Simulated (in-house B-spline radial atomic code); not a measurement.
Spin-orbit splittings of orbital energies (j = l + 1/2 less j = l - 1/2) and ratios of mean radii (lower j over upper j) along the 77-electron series, configuration [Xe] 4f14 5d9. Computed with a radial B-spline atomic code at the basis-set limit: Dirac-Hartree-Fock, average of the configuration, finite nuclei.

For ions that NIST doesn't list, the configuration is carried over from the isoelectronic series.

```
  ion    Z  splitting of 4f (eV)  radius ratio of 4f  splitting of 5d (eV)  radius ratio of 5d  splitting of 4d (eV)  radius ratio of 4d
Bh30+  107                28.339             0.98138                28.423             0.96973                98.761             0.96202
Hs31+  108                29.914             0.98107                30.245             0.96933                103.75             0.96139
Mt32+  109                31.552             0.98075                32.148             0.96892                108.93             0.96074
Ds33+  110                33.255             0.98043                34.133              0.9685                114.31              0.9601
Rg34+  111                35.024             0.98011                36.203             0.96807                119.89             0.95944
Cn35+  112                36.862             0.97978                38.361             0.96762                125.68             0.95877
Fl37+  114                40.747              0.9791                42.947             0.96671                137.91             0.95741
Mc38+  115                42.798             0.97875                45.381             0.96624                144.35             0.95672
Lv39+  116                44.924             0.97841                47.912             0.96576                151.03             0.95602
Ts40+  117                47.126             0.97805                50.542             0.96527                157.94             0.95531
Og41+  118                49.406             0.97769                53.273             0.96477                165.09              0.9546
```

Task: With what power of Z does the column «splitting of 5d (eV)» change over this range?

Result: A fit of the logarithm of its size against log Z from Z = 107 to 118 has slope 6.42. An unscreened hydrogenic electron would give 4 at low Z; screening makes the apparent power larger near the neutral end, and relativity raises it again at high Z.

Run times: 11 timed runs behind this took 0.82 to 2 s of wall time each (median 1.2 s), on one thread (processor not recorded).
